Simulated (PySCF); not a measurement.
Static polarisabilities and like-pair C6 coefficients by linear response at wB97X-D/def2-SVPD (PySCF, frozen core in the response, non-relativistic, gas phase), PBE0-D3(BJ)/def2-SVP geometries, one conformer each; atomic units unless stated.

```
label                      species     α    C6
    P  `C#C[C@@H]1C[C@@H]1[SiH2]N`  89.3  3098
    Q         `C#C[C@@H]1C=CCN1CC`  98.9  4014
    R           `Cc1ccn([SiH3])c1`  92.3  3191
    S     `C([C@@H]1C[SiH2]NC1)#C`  89.7  3121
    T           `C#C[Si@H](N)CC=C`  93.8  3249
    U             `N#C[SiH]1CCCC1`  84.7  2919
```

**Question.** Estimate the unlike-pair coefficients by the rule C6(AB) = 2·C6(AA)·C6(BB) / [C6(AA)·αB/αA + C6(BB)·αA/αB], and compare with the geometric mean, for PQ, QR, QS, QT, QU, RU, ST and TU.

**Answer.** 
```json
{"pair": "PQ", "combination rule": "3525", "geometric mean": "3526", "ratio": "1.000"}
{"pair": "QR", "combination rule": "3575", "geometric mean": "3579", "ratio": "0.999"}
{"pair": "QS", "combination rule": "3538", "geometric mean": "3539", "ratio": "1.000"}
{"pair": "QT", "combination rule": "3606", "geometric mean": "3611", "ratio": "0.999"}
{"pair": "QU", "combination rule": "3423", "geometric mean": "3423", "ratio": "1.000"}
{"pair": "RU", "combination rule": "3049", "geometric mean": "3052", "ratio": "0.999"}
{"pair": "ST", "combination rule": "3183", "geometric mean": "3184", "ratio": "1.000"}
{"pair": "TU", "combination rule": "3076", "geometric mean": "3079", "ratio": "0.999"}
```

The rule is exact for one-pole polarisabilities and never exceeds the geometric mean; the two meet where both partners have the same effective excitation energy. These unlike-pair values are estimates, not computed integrals.

Cost: 6 timed runs behind this (TDDFT wB97X-D/def2-SVPD; inputs of 16 to 20 atoms) needed 96 s to 9.4 min of wall time each (median 5.9 min), on one thread of various AMD EPYC, Arm Neoverse and Intel Xeon processors. The hosts were shared with other jobs.
